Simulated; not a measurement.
# Worked example: the barrier

An elementary step of CH6BNS, singlet (CH₆BNS ([CH3][B]([NH2])[SH]) → CH₄BN ([CH3][B][NH]) + H₂S; bonds formed: S2–H4; bonds broken: B1–S2, N3–H4). “Start” is the structure reached by relaxing down from the saddle towards the reactants; PBE0-D4/def2-TZVP structures. The saddle:

```json
{"atom": "B1", "x (Å)": "0.0099", "y (Å)": "0.2384", "z (Å)": "-0.2366"}
{"atom": "S2", "x (Å)": "-1.8576", "y (Å)": "-0.7116", "z (Å)": "0.4678"}
{"atom": "N3", "x (Å)": "-0.4390", "y (Å)": "0.5177", "z (Å)": "-1.4538"}
{"atom": "H4", "x (Å)": "-1.7720", "y (Å)": "-0.2322", "z (Å)": "-0.8887"}
{"atom": "C5", "x (Å)": "1.1412", "y (Å)": "0.2821", "z (Å)": "0.8268"}
{"atom": "H6", "x (Å)": "-1.4946", "y (Å)": "-1.9660", "z (Å)": "0.1513"}
{"atom": "H7", "x (Å)": "0.1240", "y (Å)": "0.9869", "z (Å)": "-2.1510"}
{"atom": "H8", "x (Å)": "2.0251", "y (Å)": "0.7784", "z (Å)": "0.4165"}
{"atom": "H9", "x (Å)": "1.4346", "y (Å)": "-0.7213", "z (Å)": "1.1469"}
{"atom": "H10", "x (Å)": "0.8284", "y (Å)": "0.8276", "z (Å)": "1.7210"}
```

Program: an electronic-structure code. Basis: def2-TZVPP and def2-QZVPP. Cores are frozen in the correlated methods.

Energies in eV:

| quantity | saddle | start |
| --- | --- | --- |
| Hartree–Fock, triple zeta (X = 3) | -14096.96743 | -14100.32096 |
| Hartree–Fock, quadruple zeta (X = 4) | -14097.43016 | -14100.78403 |
| MP2 correlation, X = 3 | -18.83249 | -18.28355 |
| MP2 correlation, X = 4 | -20.15465 | -19.60923 |
| CCSD(T) correlation, X = 3 | -20.81505 | -20.28992 |

Task: Work out the barrier at the basis limit: extrapolate Hartree–Fock as E(X) = E∞ + A exp(−7.88 √X) and the MP2 correlation as E(X) = E∞ + B X^−2.97 (the exponents that Neese and Valeev fitted for def2-TZVPP and QZVPP), then add CCSD(T) − MP2 in triple zeta.

Result: Each step is linear, so take the differences first (saddle − start): Hartree–Fock 3.35353 (X = 3) and 3.35387 (X = 4); MP2 correlation -0.54894 and -0.54542; CCSD(T) correlation -0.52513.
Two points give E∞ = E(4) + w [E(4) − E(3)], with w = 1/(exp(7.88 (2 − √3)) − 1) = 0.1377 for Hartree–Fock and w = 1/((4/3)^2.97 − 1) = 0.7407 for the correlation.
Hartree–Fock: 3.35387 + 0.1377 × 0.00034 = 3.3539 eV.
MP2 correlation: -0.54542 + 0.7407 × 0.00352 = -0.5428 eV.
CCSD(T) − MP2: -0.52513 − (-0.54894) = 0.0238 eV.
Sum: 3.3539 + (-0.5428) + 0.0238 = 2.8349 eV, or 65.37 kcal/mol. Plain CCSD(T) in triple zeta gives 2.8284 eV, so the larger basis shifts the result by 0.0065 eV.

No T1 diagnostic of these runs exceeds 0.014.

Labels in which every atom is bracketed show which atoms are joined, not bond orders.

For scale, one of the runs: CCSD(T)/def2-TZVPP, 219 basis functions, launched by `dft run in.yaml --threads 4 --pin off --events-out ev --progress --plain --max-ram 9574MiB`. The run took 36 s on 4 CPU threads of an Intel Xeon Platinum 8488C (shared host), with 3.4 GiB of host memory at its peak.
